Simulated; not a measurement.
Values are calculated unless marked as measured or tabulated.
Task: Es+, configuration [Rn] 5f11 7s1. Level of theory: Dirac Kohn-Sham, LDA (Slater exchange, Perdew-Wang correlation), spin-unpolarised, spherical densities, finite nucleus; open shells fill j = l - 1/2 first; Fermi nuclear charge, rms radius 5.85 fm (estimated from 0.836 A^(1/3) + 0.57 fm) (a radial shooting solver on a logarithmic mesh with Libxc functionals). Some entries of the table are withheld. Estimate them.

orbital  occ.  eigenvalue (eV)  <1/r> (bohr^-1)  <r> (bohr)
1s1/2       2        -138494.4            140.4     0.01221
2s1/2       2        -26621.69            36.15     0.05035
2p1/2       2        -25782.88            36.22         (1)
2p3/2       4        -20239.70            24.82         (2)
3s1/2       2        -6877.634            13.03      0.1316
3p1/2       2        -6484.241            12.97      0.1229
3p3/2       4        -5182.804            9.936      0.1430
3d3/2       4        -4558.297            9.844         (3)
3d5/2       6        -4306.055            9.283         (4)
4s1/2       2              (5)            5.596      0.2841
4p1/2       2              (6)            5.494      0.2809
4p3/2       4              (7)            4.452      0.3196
4d3/2       4        -1001.153              (8)      0.3134
4d5/2       6        -938.3014              (9)      0.3245
4f5/2       6             (10)            3.843      0.3076
4f7/2       8             (11)            3.769      0.3130
5s1/2       2        -422.7962            2.541      0.5784
5p1/2       2        -347.2592            2.431      0.5959
5p3/2       4        -256.3920            2.031      0.6775
5d3/2       4        -145.4912            1.811      0.7427
5d5/2       6        -132.0315            1.730      0.7710
6s1/2       2         -64.5801            1.052       1.281
6p1/2       2         -42.2609           0.9308       1.430
6p3/2       4         -28.4439           0.7529       1.715
5f5/2       6         -12.2244            1.190       1.137
5f7/2       5         -10.4405            1.148       1.186
7s1/2       1          -9.7551           0.3572       3.502

Result: 
(1) 2p1/2 <r> (bohr): 0.04026
(2) 2p3/2 <r> (bohr): 0.05149
(3) 3d3/2 <r> (bohr): 0.1227
(4) 3d5/2 <r> (bohr): 0.1285
(5) 4s1/2 eigenvalue (eV): -1827.380
(6) 4p1/2 eigenvalue (eV): -1644.190
(7) 4p3/2 eigenvalue (eV): -1292.276
(8) 4d3/2 <1/r> (bohr^-1): 4.281
(9) 4d5/2 <1/r> (bohr^-1): 4.083
(10) 4f5/2 eigenvalue (eV): -554.2902
(11) 4f7/2 eigenvalue (eV): -536.9422

The run behind this took 0.16 s on one thread (processor not recorded).
